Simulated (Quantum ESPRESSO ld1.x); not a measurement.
Input file for ld1.x (Quantum ESPRESSO 7.5):

```
 &input
    atom='Fm',
    iswitch=1,
    rel=1,
    lsd=1,
    dft='SLA-VWN',
    config='[Hg] 5f6 6p2 7f1',
    prefix='ld1',
    max_out_wfc=37,
    file_charge='ld1.rho',
 /
```

Command: `OMP_NUM_THREADS=1 ld1.x < ld1.in > ld1.out`

Standard output:

```
     Program LD1 v.7.5 starts

     --------------------------- All-electron run ----------------------------

     scalar relativistic calculation

     atomic number is100.00
     dft =SLA-VWN   lsd =1 sic =0 latt =0  beta=0.20 tr2=1.0E-14
     Exchange-correlation= SLA-VWN
                           (   1   2   0   0   0   0   0)
     mesh =2153 r(mesh) = 100.56757 a.u. xmin = -8.00 dx = 0.00800
     1 Ry =  13.60569312 eV, c = 137.03599908

     n l     nl                  e(Ry)          e(Ha)          e(eV)
     1 0     1S 1( 1.00)    -10517.5676     -5258.7838   -143098.7971
     2 0     2S 1( 1.00)     -2044.6804     -1022.3402    -27819.2941
     2 1     2P 1( 3.00)     -1642.5913      -821.2956    -22348.5928
     3 0     3S 1( 1.00)      -540.9761      -270.4880     -7360.3544
     3 1     3P 1( 3.00)      -431.6359      -215.8179     -5872.7050
     4 0     4S 1( 1.00)      -155.3646       -77.6823     -2113.8427
     4 1     4P 1( 3.00)      -119.8041       -59.9020     -1630.0178
     3 2     3D 1( 5.00)      -349.6313      -174.8156     -4756.9759
     5 0     5S 1( 1.00)       -47.3307       -23.6654      -643.9676
     5 1     5P 1( 3.00)       -35.7957       -17.8979      -487.0259
     4 2     4D 1( 5.00)       -88.5846       -44.2923     -1205.2553
     6 0     6S 1( 1.00)       -17.8064        -8.9032      -242.2680
     5 2     5D 1( 5.00)       -24.8922       -12.4461      -338.6754
     4 3     4F 1( 7.00)       -57.0251       -28.5126      -775.8663
     5 3     5F 1( 6.00)       -14.5191        -7.2595      -197.5422
     6 1     6P 1( 2.00)       -14.2468        -7.1234      -193.8380
     7 3     7F 1( 1.00)        -4.7258        -2.3629       -64.2976
     1 0     1S 2( 1.00)    -10517.5553     -5258.7776   -143098.6296
     2 0     2S 2( 1.00)     -2044.6674     -1022.3337    -27819.1165
     2 1     2P 2( 3.00)     -1642.5759      -821.2879    -22348.3834
     3 0     3S 2( 1.00)      -540.8800      -270.4400     -7359.0475
     3 1     3P 2( 3.00)      -431.5346      -215.7673     -5871.3272
     4 0     4S 2( 1.00)      -155.2888       -77.6444     -2112.8112
     4 1     4P 2( 3.00)      -119.7316       -59.8658     -1629.0313
     3 2     3D 2( 5.00)      -349.5472      -174.7736     -4755.8314
     5 0     5S 2( 1.00)       -47.0386       -23.5193      -639.9934
     5 1     5P 2( 3.00)       -35.4463       -17.7232      -482.2721
     4 2     4D 2( 5.00)       -88.5049       -44.2524     -1204.1698
     6 0     6S 2( 1.00)       -17.3547        -8.6774      -236.1228
     5 2     5D 2( 5.00)       -24.4974       -12.2487      -333.3046
     4 3     4F 2( 7.00)       -56.9201       -28.4601      -774.4381
     5 3     5F 2( 0.00)       -14.0830        -7.0415      -191.6087
     6 1     6P 2( 0.00)       -13.8290        -6.9145      -188.1525
     7 3     7F 2( 0.00)        -4.5610        -2.2805       -62.0550

     final scf error:  6.7E-15 reached in  29 iterations

     Etot =  -69357.536208 Ry,  -34678.768104 Ha, -943657.353413 eV
     Total magnetization:    9.00 Bohr mag.

     Ekin =   85231.870112 Ry,   42615.935056 Ha, 1159638.669036 eV
     Encl = -177670.126413 Ry,  -88835.063206 Ha,-2417325.217097 eV
     Eh   =   24133.217155 Ry,   12066.608577 Ha,  328349.146680 eV
     Exc  =   -1052.497062 Ry,    -526.248531 Ha,  -14319.952033 eV

     normalization and overlap integrals

     s(1S/1S) =  1.000000  <r> =   0.0120  <r2> =    0.0002  r(max) =   0.0069
     s(1S/2S) = -0.067245
     s(1S/3S) = -0.029144
     s(1S/4S) = -0.014988
     s(1S/5S) = -0.007855
     s(1S/6S) = -0.004029
     s(2S/2S) =  1.000000  <r> =   0.0502  <r2> =    0.0030  r(max) =   0.0422
     s(2S/3S) = -0.019561
     s(2S/4S) = -0.009551
     s(2S/5S) = -0.004941
     s(2S/6S) = -0.002526
     s(2P/2P) =  1.000000  <r> =   0.0481  <r2> =    0.0028  r(max) =   0.0371
     s(2P/3P) = -0.014278
     s(2P/4P) = -0.006672
     s(2P/5P) = -0.003336
     s(2P/6P) = -0.001682
     s(3S/3S) =  1.000000  <r> =   0.1300  <r2> =    0.0194  r(max) =   0.1204
     s(3S/4S) = -0.007163
     s(3S/5S) = -0.003549
     s(3S/6S) = -0.001795
     s(3P/3P) =  1.000000  <r> =   0.1364  <r2> =    0.0216  r(max) =   0.1253
     s(3P/4P) = -0.005751
     s(3P/5P) = -0.002753
     s(3P/6P) = -0.001374
     s(4S/4S) =  1.000000  <r> =   0.2790  <r2> =    0.0879  r(max) =   0.2658
     s(4S/5S) = -0.002651
     s(4S/6S) = -0.001300
     s(4P/4P) =  1.000000  <r> =   0.3048  <r2> =    0.1054  r(max) =   0.2902
     s(4P/5P) = -0.002112
     s(4P/6P) = -0.001023
     s(3D/3D) =  1.000000  <r> =   0.1247  <r2> =    0.0182  r(max) =   0.1026
     s(3D/4D) = -0.004223
     s(3D/5D) = -0.001839
     s(5S/5S) =  1.000000  <r> =   0.5633  <r2> =    0.3545  r(max) =   0.5416
     s(5S/6S) = -0.000904
     s(5P/5P) =  1.000000  <r> =   0.6369  <r2> =    0.4546  r(max) =   0.6058
     s(5P/6P) = -0.000702
     s(4D/4D) =  1.000000  <r> =   0.3148  <r2> =    0.1139  r(max) =   0.2925
     s(4D/5D) = -0.001588
     s(6S/6S) =  1.000000  <r> =   1.1173  <r2> =    1.3825  r(max) =   1.0777
     s(5D/5D) =  1.000000  <r> =   0.7232  <r2> =    0.5908  r(max) =   0.6722
     s(4F/4F) =  1.000000  <r> =   0.3043  <r2> =    0.1075  r(max) =   0.2493
     s(4F/5F) = -0.000981
     s(4F/7F) = -0.000327
     s(5F/5F) =  1.000000  <r> =   0.8857  <r2> =    0.9004  r(max) =   0.7763
     s(5F/7F) = -0.000206
     s(6P/6P) =  1.000000  <r> =   1.2851  <r2> =    1.8297  r(max) =   1.2347
     s(7F/7F) =  1.000000  <r> =   3.2380  <r2> =   11.7352  r(max) =   3.4104
     s(1S/1S) =  1.000000  <r> =   0.0120  <r2> =    0.0002  r(max) =   0.0069
     s(1S/2S) = -0.067245
     s(1S/3S) = -0.029146
     s(1S/4S) = -0.014985
     s(1S/5S) = -0.007881
     s(1S/6S) = -0.004018
     s(2S/2S) =  1.000000  <r> =   0.0502  <r2> =    0.0030  r(max) =   0.0422
     s(2S/3S) = -0.019563
     s(2S/4S) = -0.009549
     s(2S/5S) = -0.004958
     s(2S/6S) = -0.002519
     s(2P/2P) =  1.000000  <r> =   0.0481  <r2> =    0.0028  r(max) =   0.0371
     s(2P/3P) = -0.014279
     s(2P/4P) = -0.006672
     s(2P/5P) = -0.003349
     s(2P/6P) = -0.001665
     s(3S/3S) =  1.000000  <r> =   0.1300  <r2> =    0.0194  r(max) =   0.1204
     s(3S/4S) = -0.007163
     s(3S/5S) = -0.003561
     s(3S/6S) = -0.001790
     s(3P/3P) =  1.000000  <r> =   0.1364  <r2> =    0.0216  r(max) =   0.1253
     s(3P/4P) = -0.005752
     s(3P/5P) = -0.002764
     s(3P/6P) = -0.001360
     s(4S/4S) =  1.000000  <r> =   0.2791  <r2> =    0.0879  r(max) =   0.2658
     s(4S/5S) = -0.002659
     s(4S/6S) = -0.001295
     s(4P/4P) =  1.000000  <r> =   0.3048  <r2> =    0.1054  r(max) =   0.2902
     s(4P/5P) = -0.002119
     s(4P/6P) = -0.001012
     s(3D/3D) =  1.000000  <r> =   0.1247  <r2> =    0.0181  r(max) =   0.1026
     s(3D/4D) = -0.004224
     s(3D/5D) = -0.001848
     s(5S/5S) =  1.000000  <r> =   0.5621  <r2> =    0.3530  r(max) =   0.5416
     s(5S/6S) = -0.000904
     s(5P/5P) =  1.000000  <r> =   0.6352  <r2> =    0.4523  r(max) =   0.6058
     s(5P/6P) = -0.000698
     s(4D/4D) =  1.000000  <r> =   0.3147  <r2> =    0.1138  r(max) =   0.2925
     s(4D/5D) = -0.001596
     s(6S/6S) =  1.000000  <r> =   1.1200  <r2> =    1.3899  r(max) =   1.0777
     s(5D/5D) =  1.000000  <r> =   0.7208  <r2> =    0.5871  r(max) =   0.6722
     s(4F/4F) =  1.000000  <r> =   0.3041  <r2> =    0.1073  r(max) =   0.2493
     s(4F/5F) = -0.000986
     s(4F/7F) = -0.000321
     s(5F/5F) =  1.000000  <r> =   0.8838  <r2> =    0.8981  r(max) =   0.7763
     s(5F/7F) = -0.000204
     s(6P/6P) =  1.000000  <r> =   1.2942  <r2> =    1.8565  r(max) =   1.2446
     s(7F/7F) =  1.000000  <r> =   3.2945  <r2> =   12.1646  r(max) =   3.4378

     ------------------------ End of All-electron run ------------------------
```

Run on one thread of a shared host, so times are rough (Intel(R) Xeon(R) Processor @ 2.60GHz): 1 s of CPU time, 1.2 s wall, 29 iterations on 2153 mesh points.
